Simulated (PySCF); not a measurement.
**Simulated characterisation data**

- shieldings: GIAO PBE0/pcSseg-1
- geometry: GFN2-xTB
- program: PySCF 2.14.0 with density-fitted response routines
- fast rotation and ring inversion assumed for equivalent nuclei, one conformer, gas phase, relativity neglected

Shifts are taken against calculated references (same method and geometry level): 1H (σ = 31.72 ppm) and 13C (σ = 186.93 ppm) vs TMS. Splittings of carbon signals by F and P are missing where no couplings were computed. Where no couplings were computed, multiplicities follow the n + 1 count of equivalent neighbours, and m marks all less simple cases (inequivalent or close neighbours, rings, F or P nearby). Shifts are as computed. Against solution values, carbons near 30 ppm lie about +3 ppm off and those near 130 ppm about +5 ppm; carbons on Cl a further +6 ppm. Of 1211 compounds with measured shifts, 218 miss one by over three times the rms of a fit or turn the order of signals round; such compounds aren't used in these exercises. Carbons bonded to Cl come out too deshielded.

**1.** SMILES CC(C)[SiH2]/C=C/Cl, C5H11ClSi. 1H NMR (400 MHz, computed): δ 6.43 (m, 1H), 6.32 (m, 1H), 4.30 (m, 2H), 1.10 (m, 6H), 1.03 (m, 1H). 13C{1H} NMR (computed): δ 147.0, 130.9, 20.4, 17.1.

**2.** `InChI=1S/C4H6F4Si/c1-2-3(9-8)4(5,6)7/h2H,9H2,1H3/b3-2+`. 1H NMR (400 MHz, computed): δ 6.97 (m, 1H), 5.38 (m, 2H), 2.30 (d, 3H). 13C{1H} NMR (computed): δ 163.8 (CH), 134.1 (C), 133.2 (C), 21.8 (CH3).

Of two timed runs behind this (PBE0/pcSseg-1 NMR shielding; inputs of 15 to 18 atoms), the shorter took 28 s of wall time and the longer 52 s, on one thread of Intel Xeon Platinum 8488C (where recorded). Some hosts were shared with other jobs, which can slow a run.
